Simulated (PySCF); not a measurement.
A side-by-side comparison of computed properties.

First species: (methylsulfonyl)acetonitrile, C3H5NO2S.
InChI=1S/C3H5NO2S/c1-7(5,6)3-2-4/h3H2,1H3

Second species: C7H4ClFO.
SMILES: `O=c1cccc(F)c(Cl)c1`

Levels: PBE0/def2-SVPD for dipole moment, HOMO energy, LUMO energy, HOMO–LUMO gap, static isotropic polarisability and electronic spatial extent ⟨r²⟩ about the centre of nuclear charge; TDDFT PBE0/def2-SVPD for lowest singlet excitation; TDA PBE0/def2-SVPD for lowest triplet excitation (Tamm–Dancoff); GFN2-xTB for rotational constant A and rotational constant C. Geometries: GFN2-xTB. Each species is one conformer at its optimised geometry, gas phase, non-relativistic unless stated; the electronic structure was computed with PySCF and density fitting.

The conformers computed, where there is a choice (atom-mapped SMILES and torsion angles):
- `[CH3:1][S:2](=[O:3])(=[O:4])[CH2:5][C:6]#[N:7]`: C1–S2–C5–C6 -49°

```
                                                         property    column X   column Y
                                                    dipole moment      3.51 D     3.06 D
                                                      HOMO energy    -7.32 eV   -9.02 eV
                                                      LUMO energy    -2.86 eV   -0.75 eV
                                                    HOMO–LUMO gap     4.46 eV    8.27 eV
                                        lowest singlet excitation     3.49 eV    7.12 eV
                         lowest triplet excitation (Tamm–Dancoff)     2.30 eV    5.92 eV
                                  static isotropic polarisability    103.3 au    65.6 au
electronic spatial extent ⟨r²⟩ about the centre of nuclear charge  1658 bohr²  824 bohr²
                                            rotational constant A   1.753 GHz  4.094 GHz
                                            rotational constant C   0.615 GHz  1.588 GHz
```

(1) Which column belongs to which species?

(2) How does each property change from the first species to the second?

Results:

(1) Column X is the second species and column Y the first. The first has 12 atoms and 62 electrons, the second 14 and 80.

(2) dipole moment +0.45 D; HOMO energy +1.70 eV; LUMO energy -2.11 eV; HOMO–LUMO gap -3.81 eV; lowest singlet excitation -3.63 eV; lowest triplet excitation (Tamm–Dancoff) -3.62 eV; static isotropic polarisability +37.7 au; electronic spatial extent ⟨r²⟩ about the centre of nuclear charge +834 bohr²; rotational constant A -2.341 GHz; rotational constant C -0.973 GHz.

On the first: A dipole of 3.06 D is allowed in C1, and pure rotational transitions are dipole-allowed. The 6 singlets span 7.12 to 7.94 eV, and their oscillator strengths add up to 0.18.

On the second: The 6 singlets span 3.49 to 5.63 eV, and their oscillator strengths add up to 0.50. The dipole equals about 11.7 × 10⁻³⁰ C·m (1 D = 3.33564 × 10⁻³⁰ C·m).

Run times: of two timed runs behind this (TDDFT PBE0/def2-SVPD; inputs of 12 to 14 atoms), the shorter took 31 s of wall time and the longer 48 s, on one thread of Arm Neoverse V1 or Arm Neoverse V2. The hosts were shared, so the times are rough.
